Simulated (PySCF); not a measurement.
# Two-dimensional NMR puzzle

Compound of formula C5H9BO2. Correlations simulated from computed shifts and couplings:

HSQC (one-bond C–H):
| δH | δC | ¹J(C,H) (Hz) |
| --- | --- | --- |
| 7.52 | 183.7 | 189 |
| 5.36 | 105.7 | 179 |
| 2.37 | 33.9 | 131 |
| 1.15 | 8.3 | 136 |

COSY cross peaks (|J| ≥ 2 Hz):
| δH | δH | abs. J (Hz) | bonds |
| --- | --- | --- | --- |
| 7.52 | 5.36 | 4.5 | 3 |
| 2.37 | 1.15 | 8.1 | 3 |

HMBC (two and three bonds, |J| ≥ 2.5 Hz):
| δH | δC [abs. J in Hz] |
| --- | --- |
| 7.52 | 202.2 [5.9], 105.7 [13.4] |
| 5.36 | 202.2 [6.0], 183.7 [6.1] |
| 3.71 | 202.2 [3.2], 183.7 [3.5] |
| 2.37 | 202.2 [4.5], 8.3 [3.5] |
| 1.15 | 202.2 [5.1], 33.9 [3.8] |

Carbons without hydrogens: δ 202.2.

- geometry: PBE0-D3(BJ)/def2-SVP
- NMR shieldings at B3LYP/pcSseg-1/GIAO
- couplings computed with B3LYP/pcJ-1 (spin–dipole term only in couplings to heteroatoms)
- program: PySCF 2.14.0 with density-fitted response routines
- one averaged value for each set of equivalent atoms, one computed conformer, in vacuum, relativity neglected

Scale: ¹H, ¹³C against TMS (reference shieldings calculated alike).

Exchangeable hydrogens are left out of these lists, and C,H couplings along chains are those of one rotamer, so weak HMBC peaks may be missing or extra.

Question: Work out the connectivity.

Answer: SMILES C1=[O+][BH2-]OC(CC)=C1.

Atoms are numbered as in `[CH3:1][CH2:2][C:3]1=[CH:4][CH:5]=[O+:6][BH2-:7][O:8]1`; H(Xn) means a hydrogen on atom n.

- δC 202.2 is C3, an alkene carbon bearing oxygen.
- δC 183.7 is C5, an aldehyde carbonyl carbon (δH 7.52).
- δC 105.7 is C4, a β carbon of an enol-ether or enamine type C=C (δH 5.36).
- δC 33.9 is C2, an allylic sp3 CH2 (δH 2.37).
- δC 8.3 is C1, a methyl carbon (δH 1.15).
- HMBC from δH 7.52 reaches the proton-free carbon C3.
- HMBC from δH 5.36 reaches the proton-free carbon C3.
- HMBC from δH 3.71 reaches the proton-free carbon C3.
- HMBC from δH 2.37 reaches the proton-free carbon C3.
- COSY links 7.52–5.36, 2.37–1.15.

The shifts were computed for this structure.

Hydrogens on boron are broadened and split by ¹¹B (spin 3/2, 80 %) and 10B (spin 3). Unscaled 3J(H,H) at this level run about 10 % above measured values. Shifts are as computed. Against solution values, carbons near 30 ppm lie about +2 ppm off and those near 130 ppm about +6 ppm. Of 1313 compounds with measured shifts, 239 miss one by over three times the rms of a fit or turn the order of signals round; such compounds aren't used in these exercises.

Wall time of the runs with 17 atoms in the input: B3LYP/pcSseg-1 NMR shielding, 18 s; B3LYP/pcJ-1 indirect spin-spin coupling, 79 s. They ran on one thread of Arm Neoverse V2. The times give a sense of scale, and aren't a controlled comparison. The hosts were shared with other jobs, which can slow a run.
